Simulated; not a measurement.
Consider the substitution at a C–B bond: `CB(N)F` + `CNB(F)S` → `CN(C)B(F)S` + `NBF`.

Isolated molecules relaxed with PBE0-D4/def2-TZVP; ΔE leaves out vibrations. CCSD(T)/CBS is the MP2 limit (def2-TZVPP, def2-QZVPP) plus CCSD(T) − MP2 in def2-TZVPP, frozen cores. This one scheme is used for every species. Functionals use def2-TZVPP. B3LYP here is the variant with VWN-RPA as its local correlation; programs differ in this. Each species was taken in one conformer, which may not be the lowest.

Problem. Is it downhill or uphill in electronic energy at CCSD(T)/CBS, and by how much? (An estimate is asked.)

Solution. The program gave: Uphill: ΔE = +16.5 kcal/mol.

Problem. What do these levels give: B3LYP-D4, PBE, CCSD(T)/def2-TZVPP, MP2/def2-QZVPP, SCS-MP2/def2-QZVPP, CCSD/CBS(def2)? (An estimate is asked.)

Solution. The calculation gave: B3LYP-D4 16.3, PBE 17.4, CCSD(T)/def2-TZVPP 16.1, MP2/def2-QZVPP 16.2, SCS-MP2/def2-QZVPP 15.9, CCSD/CBS(def2) 17.1 kcal/mol.

Largest T1 diagnostic among the species: 0.012.

In def2-TZVPP, CCSD(T) changes the Hartree–Fock value by −2.0 kcal/mol (the triples alone add −0.5 kcal/mol) and MP2 changes it by −2.1 kcal/mol. The D4 term adds −1.3 kcal/mol with B3LYP and −0.7 kcal/mol with PBE0; it sums over pairs of atoms, weighted by their polarisabilities, and B3LYP, whose exchange is more repulsive, gets the larger term.

Wall times of runs on species here (6 to 13 atoms): PBE0-D4/def2-TZVPP single point (4 runs), 0.45 to 2.8 s each on 2 to 4 threads, plus one NVIDIA H100 GPU for one of the runs; CCSD(T)/def2-QZVPP single point, 2.8 min on 2 threads. They ran on AMD EPYC 7R13 or Intel Xeon Platinum 8488C (where recorded). Some hosts and some GPUs were shared, so the times are rough. The program was a development build.
